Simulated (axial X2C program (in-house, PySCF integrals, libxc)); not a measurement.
# Spin–orbit effects down a group: molecules with At, PBE0

All values come from calculations with an in-house all-electron X2C program for linear molecules (integrals from PySCF), spin-free (one-electron X2C) or two-component (2c: spin–orbit coupling with atomic mean-field Coulomb and Gaunt terms, which also bring small scalar terms), in Dyall basis sets with cores contracted in-house; open shells are unrestricted.

Basis sets: At dyall-cv3z, C dyall-v3z, Ge dyall-cv3z, Si dyall-v3z.

```json
{"molecule": "AtC", "spin-free state": "M_S = 1/2, Λ = 1", "Re (Å)": "2.119", "ωe (cm⁻¹)": "606.4", "De (eV)": "2.72", "2c state": "Ω = 1/2", "Re 2c (Å)": "2.140", "ωe 2c (cm⁻¹)": "578.2", "De 2c (eV)": "2.26"}
{"molecule": "SiAt", "spin-free state": "M_S = 1/2, Λ = 1", "Re (Å)": "2.539", "ωe (cm⁻¹)": "334.0", "De (eV)": "2.99", "2c state": "Ω = 1/2", "Re 2c (Å)": "2.556", "ωe 2c (cm⁻¹)": "322.5", "De 2c (eV)": "2.45"}
{"molecule": "GeAt", "spin-free state": "M_S = 1/2, Λ = 1", "Re (Å)": "2.610", "ωe (cm⁻¹)": "215.6", "De (eV)": "2.89", "2c state": "Ω = 1/2", "Re 2c (Å)": "2.627", "ωe 2c (cm⁻¹)": "208.3", "De 2c (eV)": "n/a"}
```

Each entry is the lowest single determinant of a limited PBE0 search at one distance. De goes to single-determinant-based atoms at the same level (for ions the charge split of lowest energy) and is withheld (n/a) where an atom does not fit its ground term or J level. Main or longest-lived isotopes. Some light 2c atoms are not at their ground J level, so De misses part of their lowering (0.04 eV or less). The functionals have no current term, which raises determinants with orbital currents.

Cost: 6 timed runs behind this (inputs of 2 atoms) took 4.7 to 28 s of wall time each (median 8.2 s), on one thread of AMD EPYC 9B45 (Zen 5) or Arm Neoverse V1 (where recorded). Some hosts were shared, so the times are rough.
